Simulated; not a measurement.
Consider the substitution at a C–O bond: `CC[O][Hf]([Cl])([N](C)C)[N](C)C` + `CC(C)(C)N` → `CCNC(C)(C)C` + `C[N](C)[Hf]([OH])([Cl])[N](C)C`.

Program: an electronic-structure code. Geometries: PBE0-D4/def2-TZVP. ΔE: electronic, gas phase. CBS: MP2 limit from def2 TZ/QZ plus the TZ coupled-cluster correction, frozen cores. Functionals use def2-TZVPP. B3LYP here is the variant with VWN-RPA as its local correlation; programs differ in this. Elements past krypton have def2 core potentials. For Hf outer-core shells are correlated without core-valence functions, which leaves a few kJ/mol of doubt a bond. One conformer a species, not always the lowest.

Is it downhill or uphill in electronic energy at CCSD(T)/CBS, and by how much? (Best estimate.)

The calculation gave: Uphill: ΔE = +4.7 kJ/mol.

What do these levels give: revPBE-D4, B3LYP-D4, BHLYP-D4, ωB97M-V, PBE-QIDH, PBE, B3LYP, BHLYP, HF/def2-SVP, CCSD(T)/def2-SVP, MP2/def2-QZVPP, SCS-MP2/def2-QZVPP? (An estimate is asked.)

Computed: revPBE-D4 3.5, B3LYP-D4 9.3, BHLYP-D4 10.3, ωB97M-V 4.2, PBE-QIDH 5.2, PBE 8.9, B3LYP 13.1, BHLYP 11.6, HF/def2-SVP 19.7, CCSD(T)/def2-SVP 15.1, MP2/def2-QZVPP 2.5, SCS-MP2/def2-QZVPP 6.5 kJ/mol.

Largest T1 diagnostic among the species: 0.014.

The D4 term adds −3.8 kJ/mol with B3LYP and −1.7 kJ/mol with PBE0; it sums over pairs of atoms, weighted by their polarisabilities, and B3LYP, whose exchange is more repulsive, gets the larger term. At CCSD(T), def2-SVP lies +10.4 kJ/mol from the extrapolated value and def2-TZVPP +3.9 kJ/mol. From BLYP to BHLYP (50 % exact exchange), in def2-TZVPP and without D4, ΔE moves by −4.1 kJ/mol.

Wall times of runs on species here (16 to 28 atoms): revPBE-D4/def2-TZVPP single point (4 runs), 2.3 to 3.2 s each on 3 to 11 threads, plus one NVIDIA H100 GPU for 3 of the runs; PBE0-D4/def2-TZVP vibrational analysis, 5.1 min on 4 threads. The processor was AMD EPYC 7R13 (where recorded). Some hosts and some GPUs were shared with other jobs. The program was a development build.
